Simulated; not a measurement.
Species: No36+. Configuration: [Kr] 4d10 4f14 5s2 5p4.

Calculated with a radial shooting solver on a logarithmic mesh with Libxc functionals: Dirac Kohn-Sham, PBE, spin-unpolarised, spherical densities, finite nucleus; open shells fill j = l - 1/2 first; Fermi nuclear charge, rms radius 5.9 fm (estimated from 0.836 A^(1/3) + 0.57 fm).

Energy parts (eV):
total: -983585.16
kinetic: 1289650.86
electron-nucleus: -2536766.51
Hartree: 278070.62
exchange-correlation: -14540.14

Orbitals (lengths in bohr, moments of r in powers of bohr; <r^-3> diverges for s and p1/2; r(max) is where P^2 peaks):
orbital  occ.  eigenvalue (eV)    r(max)  <r^-3>  <1/r>      <r^2>
1s1/2       2        -150664.0  0.006636       -  149.4  0.0001930
2s1/2       2        -30266.77   0.04114       -  38.80   0.002788
2p1/2       2        -29382.99   0.02831       -  38.92   0.001865
2p3/2       4        -22894.42   0.03863   51790  25.72   0.003017
3s1/2       2        -8736.862    0.1169       -  13.93    0.01811
3p1/2       2        -8321.802    0.1073       -  13.88    0.01604
3p3/2       4        -6781.620    0.1275   13510  10.36    0.02200
3d3/2       4        -6131.600   0.09713    2432  10.27    0.01626
3d5/2       6        -5839.794    0.1023    1748  9.644    0.01781
4s1/2       2        -3163.033    0.2579       -  6.025    0.08117
4p1/2       2        -2967.447    0.2527       -  5.928    0.07957
4p3/2       4        -2536.568    0.2899    3872  4.731     0.1035
4d3/2       4        -2229.046    0.2757   673.9  4.571    0.09927
4d5/2       6        -2152.259    0.2857   470.8  4.353     0.1062
4f5/2       6        -1749.505    0.2358   125.5  4.140    0.09232
4f7/2       8        -1727.321    0.2400   115.8  4.059    0.09531
5s1/2       2        -1508.937    0.5062       -  2.963     0.2906
5p1/2       2        -1421.678    0.5116       -  2.883     0.2996
5p3/2       2        -1280.130    0.5717    1321  2.457     0.3672
5d3/2       0        -1145.039    0.5842   223.8  2.331     0.3900
5d5/2       0        -1119.634    0.5999   158.0  2.256     0.4090
6s1/2       0        -892.1380    0.8736       -  1.761     0.7889

The highest occupied level is 5p3/2 at -1280.1 eV. The electron density at the nucleus is 1.45e+07 e/bohr^3. Summed over all electrons, <r^2> = 5.351 bohr^2, which gives a Langevin (diamagnetic) susceptibility term of -4.24 x 10^-6 cm^3/mol.

Time and hardware: the run behind this needed 0.16 s of wall time on one thread (processor not recorded).
